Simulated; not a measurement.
The cluster Si3C5⁺. Charge 1, multiplicity 2. Geometry PBE-D4/def2-SVP, that of the neutral singlet; atoms count from 1.

```xyz
8

Si    1.1751    0.5230    2.2556
Si    0.1723   -2.5340    0.5397
Si   -1.0472    1.5628   -2.1723
C     0.3990   -0.5953    0.8275
C     0.3965    0.8767    0.7048
C    -0.6168    0.0391   -1.2089
C    -0.2286    1.2224   -0.5447
C    -0.2503   -1.0948   -0.4017
```

The structure comes from a short search, and lower isomers may exist.

Estimate the Mulliken populations from the PBE0/def2-TZVP orbitals of the program.


| atom | charge (e) | spin (α − β) |
| --- | --- | --- |
| Si1 | 0.47 | 0.08 |
| Si2 | 0.47 | 0.08 |
| Si3 | 0.56 | 0.17 |
| C4 | -0.06 | 0.17 |
| C5 | -0.15 | 0.02 |
| C6 | -0.07 | 0.24 |
| C7 | -0.07 | 0.24 |
| C8 | -0.15 | 0.02 |
Mulliken values depend strongly on the basis.

Where does the spin sit?

Summed by element: Si 0.33, C 0.67, of 1 unpaired in all. Largest on single atoms: C6 0.24, C7 0.24, C4 0.17.

And the Mayer bond orders between heavy atoms (over 0.3)?

Si1–C4 0.71 (1.97 Å); Si1–C5 1.27 (1.77 Å); Si2–C4 0.71 (1.97 Å); Si2–C8 1.27 (1.77 Å); Si3–C6 1.05 (1.85 Å); Si3–C7 1.05 (1.85 Å); C4–C5 0.99 (1.48 Å); C4–C8 0.99 (1.48 Å); C5–C7 1.27 (1.44 Å); C6–C7 1.11 (1.41 Å); C6–C8 1.27 (1.44 Å).
